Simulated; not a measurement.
Program: an electronic-structure code. Geometries: PBE0-D4/def2-TZVP. ΔE: electronic, gas phase. CBS: MP2 limit from def2 TZ/QZ plus the TZ coupled-cluster correction, frozen cores. DFT in def2-TZVPP. def2 core potentials past Kr. For Sn outer-core shells are correlated without core-valence functions, which leaves a few kJ/mol of doubt a bond. One conformer a species, not always the lowest.

Consider the redistribution: `[CH3][SnH]([OH])[OH]` + `C[SiH](N)S` → `[CH3][SnH]([OH])[SH]` + `C[SiH](N)O`.

`[CH3][SnH]([OH])[OH]`:

Z-matrix (Å, degrees):
```
C
Sn 1 2.120
H 1 1.090 2 110.0
H 1 1.090 2 108.6 3 -119.3
H 1 1.090 2 110.0 3 120.7
O 2 1.968 1 111.9 3 -168.9
O 2 1.967 1 103.5 3 76.5
H 2 1.704 1 120.0 3 -48.1
H 6 0.960 2 113.1 1 -57.3
H 7 0.960 2 113.6 1 -179.6
```

`C[SiH](N)S`:

Cartesian coordinates in Å:
```
C -1.109 0.423 -0.906
Si 0.441 -0.072 -0.005
N 0.026 -1.291 1.119
S 1.301 1.506 1.169
H -0.895 1.226 -1.615
H -1.521 -0.420 -1.469
H -1.867 0.779 -0.205
H 1.490 -0.432 -1.004
H -0.732 -1.928 0.942
H 0.700 -1.670 1.763
H 2.165 1.878 0.211
```

`[CH3][SnH]([OH])[SH]`:

```xyz
10

C     1.288    0.034    0.927
Sn   -0.062   -0.213   -0.690
O    -0.692    1.623   -1.019
S    -1.969   -1.566   -0.125
H     1.672   -0.934    1.246
H     2.115    0.671    0.612
H     0.762    0.510    1.753
H     0.551   -0.884   -2.137
H    -1.467    1.658   -1.585
H    -2.199   -0.899    1.018
```

`C[SiH](N)O`:

Cartesian coordinates in Å:
```
C 1.185 0.794 -0.310
Si -0.001 -0.445 0.414
N -1.227 -0.701 -0.759
O -0.681 0.054 1.832
H 1.949 1.059 0.424
H 1.694 0.388 -1.189
H 0.671 1.712 -0.608
H 0.720 -1.677 0.827
H -1.908 -1.436 -0.659
H -1.058 -0.488 -1.728
H -1.345 0.742 1.755
```

```
         level  ΔE (eV)
        B2PLYP    -0.85
MP2/def2-TZVPP    -0.85
```

(1) What does CCSD(T)/CBS give? (Estimate.)

Largest T1 diagnostic among the species: 0.013.

Results:

(1) The program gave: -0.83 eV. The listed levels differ from it by -0.02, -0.02 eV.

From PBE to PBE0 (25 % exact exchange), in def2-TZVPP and without D4, ΔE moves by −0.06 eV. In def2-TZVPP, CCSD(T) changes the Hartree–Fock value by +0.11 eV (the triples alone add +0.02 eV) and MP2 changes it by +0.11 eV.

CCSD(T)/CBS has its own doubt, a few kJ/mol and more with outer-core shells, so smaller differences from it don't rank the levels.

Wall-clock times of runs on species here (10 to 11 atoms): PBE0-D4/def2-TZVPP single point (4 runs), 2.1 to 4.3 s each; PBE0-D4/def2-TZVP relaxation (4 runs), 23 s to 2.9 min each; CCSD(T)/def2-TZVPP single point (4 runs), 71 s to 2.6 min each; PBE0-D4/def2-TZVP vibrational analysis (3 runs), 1.7 to 3.1 min each. They ran on 2 to 4 threads of Arm Neoverse V2 or Intel Xeon Platinum 8259CL (where recorded). Some hosts were shared, and the program was a development build.
